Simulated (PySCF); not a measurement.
Isomers of C8H6O6W (singlet state). Computed with PBE0-D3(BJ)/def2-SVP geometry optimisation, gas phase, def2 core potentials past Kr in PySCF 2.14.0. Energies are electronic, without zero-point or thermal terms, for one conformer each. No frequencies were run at this level. Point groups hold within 0.08 Å.

Question: Rank from lowest to highest electronic energy at this level (kcal/mol).
A. W(OCMe2)(CO)5, `CC(C)=[O]->[W](<-[C-]#[O+])(<-[C-]#[O+])(<-[C-]#[O+])(<-[C-]#[O+])<-[C-]#[O+]`
B. W(C(OMe)Me)(CO)5, `C[O+]=[C-](C)->[W](<-[C-]#[O+])(<-[C-]#[O+])(<-[C-]#[O+])(<-[C-]#[O+])<-[C-]#[O+]`

Answer: A (0.0), B (34.0).

```tsv
SMILES	E (Eh)	E rel (kcal/mol)	dipole (D)	point group	A, B, C (MHz)
CC(C)=[O]->[W](<-[C-]#[O+])(<-[C-]#[O+])(<-[C-]#[O+])(<-[C-]#[O+])<-[C-]#[O+]	-825.63449	0.0	7.47	C1	557.5, 387.2, 374.0
C[O+]=[C-](C)->[W](<-[C-]#[O+])(<-[C-]#[O+])(<-[C-]#[O+])(<-[C-]#[O+])<-[C-]#[O+]	-825.58030	34.0	4.12	C1	523.9, 456.8, 416.8
```

Question: How do the relative energies change in single points at KT2/pcSseg-1 (def2-TZVP on W) (no added dispersion term) on the same geometries?

Answer: 
```
                                                                           SMILES  PBE0-D3(BJ)/def2-SVP (kcal/mol)  KT2/pcSseg-1 (def2-TZVP on W) (kcal/mol)  shift
    CC(C)=[O]->[W](<-[C-]#[O+])(<-[C-]#[O+])(<-[C-]#[O+])(<-[C-]#[O+])<-[C-]#[O+]                              0.0                                       0.0    0.0
C[O+]=[C-](C)->[W](<-[C-]#[O+])(<-[C-]#[O+])(<-[C-]#[O+])(<-[C-]#[O+])<-[C-]#[O+]                             34.0                                      27.2   -6.8
```

Each column counts from its own lowest isomer. The order is unchanged; the largest shift is 6.8 kcal/mol.

Wall-clock times with 21 atoms in the input: KT2/pcSseg-1 W:def2-TZVP NMR shielding (2 runs), 64 to 73 s each; PBE0-D3(BJ)/def2-SVP geometry optimisation (2 runs), 6.6 to 8.1 min each. They ran on 2 threads of AMD EPYC 9R45 or Intel Xeon Platinum 8488C. The times give a sense of scale, and aren't a controlled comparison. The hosts were shared with other jobs, which can slow a run.
